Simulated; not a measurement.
fac-MoBr3(THF)3 (C12H24Br3MoO3), 43 atoms. Hardware: 4 threads of AMD EPYC 7R13 on a shared host and a share (37 GiB) of an NVIDIA H100 80GB HBM3.

In the def2 sets Mo takes a core potential; there is no spin–orbit coupling. Correlated methods freeze 42 core orbitals; core or outer-core shells of Br, Mo are correlated, in sets that lack core-valence functions. Single mean-field runs in def2-SVP, def2-TZVP are fitted with def2-universal-jkfit.

Problem. How many basis functions does each of these runs have, and roughly what does it cost? PBE-D4/def2-TZVP, charge 0 quartet, energy and forces, from earlier orbitals; r2SCAN-D4/def2-SVP, charge 0 quartet, relaxation, 12 steps; MP2/def2-SVP, charge 0 quartet, energy, from earlier orbitals; PBE0-D4/def2-SVP, charge 0 quartet, energy, from earlier orbitals; PBE0-D4/def2-TZVP, charge 0 quartet, energy, from earlier orbitals; B97M-V/def2-TZVP, charge 0 quartet, energy, from earlier orbitals; r2SCAN-D4/def2-TZVP, charge 0 quartet, energy, from earlier orbitals; PBE-D4/def2-SVP, charge 0 quartet, energy, from earlier orbitals.

Solution. Other jobs shared the machine, so times can vary by a factor of up to 3.

| run | functions | fitting or Cholesky vectors | wall time | peak host memory (GiB) |
| --- | --- | --- | --- | --- |
| PBE-D4/def2-SVP, charge 0 quartet, energy, from earlier orbitals | 457 | 2616 | 7 s | 0.99 |
| PBE-D4/def2-TZVP, charge 0 quartet, energy and forces, from earlier orbitals | 793 | 2616 | 8.5 s | 1.2 |
| PBE0-D4/def2-SVP, charge 0 quartet, energy, from earlier orbitals | 457 | 2616 | 9 s | 0.98 |
| PBE0-D4/def2-TZVP, charge 0 quartet, energy, from earlier orbitals | 793 | 2616 | 9 s | 1.3 |
| r2SCAN-D4/def2-TZVP, charge 0 quartet, energy, from earlier orbitals | 793 | 2616 | 10 s | 1.5 |
| MP2/def2-SVP, charge 0 quartet, energy, from earlier orbitals | 457 | 4629 | 14 s | 1.1 |
| B97M-V/def2-TZVP, charge 0 quartet, energy, from earlier orbitals | 793 | 2616 | 14 s | 2 |
| r2SCAN-D4/def2-SVP, charge 0 quartet, relaxation, 12 steps | 457 | 2616 | 88 s | 1 |
